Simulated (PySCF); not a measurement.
selenium atom (Se), triplet.

Input for PySCF:
```python
from pyscf import gto, scf, dft

mol = gto.Mole()
mol.atom = '''
    Se    0.00000000    0.00000000    0.00000000
'''
mol.basis = 'aug-cc-pvdz'
mol.spin = 2
mol.verbose = 4
mol.build()

mf = dft.UKS(mol)
mf.xc = 'm062x'
mf.kernel()
```

Q: What is the computed number of basis functions (M062X/aug-cc-pVDZ run with PySCF)?

A: 36

Q: Give the <S^2> at the level M062X/aug-cc-pVDZ.

A: 2.005

These values belong to the state on which the SCF converged, which isn't shown to be the lowest.
